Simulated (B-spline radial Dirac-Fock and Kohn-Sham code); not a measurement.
**Levels of muonic ¹⁶⁵Ho**

Nucleus: ¹⁶⁵Ho, uniformly charged sphere, rms radius 5.2022 fm (measured, Angeli and Marinova 2013).

Calculated with an atomic code on a B-spline grid, using the Dirac equation of a negative muon with reduced mass in the field of a spherical finite nucleus, with the Uehling potential to all orders; nuclear polarisation, deformation, hyperfine structure, self-energy, higher-order vacuum polarisation, relativistic recoil and electron screening are left out. For strongly deformed nuclei the low levels mix with nuclear rotations, which this model lacks.

```csv
level,binding (keV),"point nucleus, no QED (keV)",vacuum polarisation (keV),⟨r⟩ (fm)
1s1/2,7977,13480,51.977,9.0
2s1/2,2545,3426,13.265,28.2
2p1/2,3257,3426,20.990,18.4
2p3/2,3147,3204,19.361,19.2
3s1/2,1222,1497,4.894,59.0
3p1/2,1439,1497,6.778,46.4
3p3/2,1410,1431,6.421,47.4
3d3/2,1436,1431,6.051,38.8
3d5/2,1417,1412,5.773,39.6
4d3/2,806.1,804.0,2.572,78.1
4d5/2,798.0,795.7,2.465,79.1
4f5/2,797.8,795.7,2.112,67.6
4f7/2,793.8,791.7,2.070,68.2
```

Q: By how much does the finite nuclear size lower the 1s binding energy?

A: By 5556 keV, 41.21 % of the point-nucleus value (point value plus vacuum polarisation less the binding energy). The 1s orbit has ⟨r⟩ = 9.0 fm.
